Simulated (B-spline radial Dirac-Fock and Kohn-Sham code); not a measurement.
**The N4-O23O23 Auger spectrum of Cf⁺**

System: the Cf⁺ ion, configuration [Rn] 5f11 (an excited configuration).

These are calculated numbers from a radial atomic solver; the model is ΔSCF Dirac-Fock with Breit, self-energy and vacuum polarisation, finite nucleus, configuration average. The two-hole levels come from diagonalising the Coulomb interaction among the jj configurations; intensities are independent-particle Coulomb rates. Kinetic energies are from the vacuum level. Electron correlation is not included. Open outer shells are spectators and are not coupled to the holes.

```csv
kinetic energy (eV),J,leading jj holes (weight),leading LS term (weight),intensity (%)
285.5,0,O2O2 (1.00),³P0 (0.64),18.1
370.2,2,O2O3 (1.00),¹D2 (0.69),61.8
373.3,1,O2O3 (1.00),³P1 (1.00),1.4
449.5,0,O3O3 (1.00),¹S0 (0.64),1.3
455.5,2,O3O3 (1.00),³P2 (0.69),17.4
```

The strongest line, by its leading LS label ¹D2, lies at 370.2 eV. The mean weight of the leading component is 1.00 in jj and 0.73 in LS coupling, so jj labels describe these levels better.
